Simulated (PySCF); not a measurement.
**Computed structure and properties of La(CN)3**

System: La(CN)3 (singlet); start: displaced along the imaginary mode (C3v). Method: PySCF 2.14.0, RKS BP86, La def2-SVP with ECP46, C def2-SVP, N def2-SVP; non-relativistic Hamiltonian with scalar-relativistic core potentials where named; density fitting; no spin-orbit coupling.

Input of the relaxation:

```python
mol = gto.M(atom='''
La     0.00000    -0.00000    -0.10894
C      2.49411     0.00000     0.25000
N      3.67606     0.00000     0.14597
C     -1.24705     2.15996     0.25000
N     -1.83803     3.18356     0.14597
C     -1.24705    -2.15996     0.25000
N     -1.83803    -3.18356     0.14597''',
    basis={'La': 'def2-SVP', 'C': 'def2-SVP', 'N': 'def2-SVP'},
    ecp={'La': 'def2-SVP'},
    charge=0, spin=0)
mf = dft.RKS(mol, xc='B88,P86')
mf.grids.atom_grid = (50, 194)  # f atoms: unpruned, at least (60, 302)
mf = mf.density_fit()  # fitting sets: La def2-universal-JKFIT, C def2-universal-JKFIT, N def2-universal-JKFIT
mf.conv_tol = 1e-08; mf.max_cycle = 55
mf.kernel(dm0)  # dm0: converged density of the start geometry
# quasi-Newton relaxation in Cartesian coordinates to a largest gradient under 0.00045 Eh/bohr, steps kept in the point group
```

Run from Python with OMP_NUM_THREADS=2; the lines above give its settings. Where DIIS fails, smearing, a level shift and second-order steps follow.
It took 88 s on 2 threads of Arm Neoverse N1 (shared host), from the converged density of the start.

Course of the relaxation:

| step | energy above end (eV) | largest force component within the symmetry (eV/Å) |
| --- | --- | --- |
| 0 | 0.0392 | 0.474 |
| 1 | 0.0250 | 0.520 |
| 2 | 0.0113 | 0.028 |
| 3 | 0.0071 | 0.350 |
| 4 | 0.0051 | 0.209 |
| 5 | 0.0037 | 0.069 |
| 6 | 0.0034 | 0.029 |
| 7 | 0.0025 | 0.034 |
| 8 | 0.0013 | 0.114 |
| 9 | 0.0002 | 0.014 |
| 10 | 0.0000 | 0.059 |
| 11 | 0.0000 | 0.037 |
| 12 | 0.0000 | 0.003 |

Relaxed geometry (C3v):

```xyz
7

La    0.0000    0.0000   -0.4517
C     2.4048    0.0000    0.1682
N     3.5738    0.0000    0.3421
C    -1.2024    2.0826    0.1682
N    -1.7869    3.0950    0.3421
C    -1.2024   -2.0826    0.1682
N    -1.7869   -3.0950    0.3421
```

| contact | Å |
| --- | --- |
| La1–C2 (CN) | 2.483 |
| La1–C4 (CN) | 2.483 |
| La1–C6 (CN) | 2.483 |

On the finer grid (75, 302):

| Property | Result |
| --- | --- |
| HOMO | -8.04 eV |
| LUMO | -4.22 eV |
| Dipole about the centre of mass | 5.33 D |
| Set of Mulliken populations of La1 outside the core potential | s 2.26, p 6.14, d 1.27, f 0.08 |
| D3(BJ) dispersion energy (not in the energies) | -0.349 eV |

```csv
atom,Mulliken (e),Löwdin (e),spin (e)
La1,1.25,0.79,0.00
C2,-0.36,-0.25,0.00
N3,-0.05,-0.02,0.00
C4,-0.36,-0.25,0.00
N5,-0.05,-0.02,0.00
C6,-0.36,-0.25,0.00
N7,-0.05,-0.02,0.00
```

On the grid (50, 194), as all that follows. Harmonic modes: a minimum within the noise of the softest modes; lowest 38 cm⁻¹ (negative: unstable), highest 2156 cm⁻¹, zero-point energy 0.526 eV.

Taking off one CN (charge -1, singlet; the rest: singlet) in vacuum, both parts rigid, costs 8.31 eV; the small basis without counterpoise inflates it. Most of it is the attraction of opposite charges; other ways to part are cheaper, and one spin state was tried for the rest.

Rigid scan of CN along the line from its metal:

| distance to C2 (Å) | energy (eV) |
| --- | --- |
| 2.18 | 0.598 |
| 2.28 | 0.236 |
| 2.38 | 0.053 |
| 2.48 | 0.000 |
| 2.58 | 0.042 |
| 2.68 | 0.150 |
| 2.88 | 0.488 |
| 3.18 | 1.116 |
| 3.58 | 1.931 |
| 4.08 | 2.745 |

One start shape was tried, so this needn't be the lowest isomer.
